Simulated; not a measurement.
Isolated molecules relaxed with PBE0-D4/def2-TZVP; ΔE leaves out vibrations. CBS: MP2 limit from def2 TZ/QZ plus the TZ coupled-cluster correction, frozen cores. This one scheme is used for every species. Each species was taken in one conformer, which may not be the lowest.

`C[SiH](N)[AlH][Cl]` + `N[SiH3]` → `[SiH3][NH][AlH][Cl]` + `C[SiH2]N`  (cleavage of the Al–Si bond)

```json
{"level": "CCSD(T)/def2-TZVPP", "ΔE (kcal/mol)": "-27.7"}
{"level": "MP2/def2-QZVPP", "ΔE (kcal/mol)": "-29.6"}
```

(1) What does CCSD(T)/CBS give? (An estimate is asked.)

Largest T1 diagnostic among the species: 0.010.

Results:

(1) The calculation gave: -27.4 kcal/mol. The listed levels differ from it by -0.3, -2.2 kcal/mol.

From PBE to PBE0 (25 % exact exchange), in def2-TZVPP and without D4, ΔE moves by −1.3 kcal/mol.

CCSD(T)/CBS has its own doubt, a few kJ/mol and more with outer-core shells, so smaller differences from it don't rank the levels.

Wall-clock times of runs on species here: PBE0-D4/def2-TZVP vibrational analysis (3 runs), 15 s to 3.2 min each. They ran on 2 to 4 threads of Arm Neoverse V1 or Arm Neoverse V2 (where recorded). Some shared hosts; development build.
